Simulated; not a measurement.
Values are calculated unless marked as measured or tabulated.
Problem. Level of theory: non-relativistic Kohn-Sham, PBE, spin-polarised, spherical densities, point nucleus; open shells are filled with parallel spins first (spin-orbit coupling, left out, can overturn this in heavy ions) (a radial shooting solver on a logarithmic mesh with Libxc functionals). Response by self-consistent Sternheimer equations with the Hartree and adiabatic LDA kernel. For heavy and open-shell atoms this level of theory can miss by tens of per cent. Rank Md, N, Nd+, F+, C+, O+ (NIST ground configurations) by static dipole polarisability, largest first.

Solution. Md 224.8, Nd+ 112.4, N 8.279, C+ 6.016, O+ 2.628, F+ 1.890 bohr^3.

Cost: 6 timed runs behind this needed 0.18 to 2.7 s of wall time each (median 0.76 s), on one thread (processor not recorded).
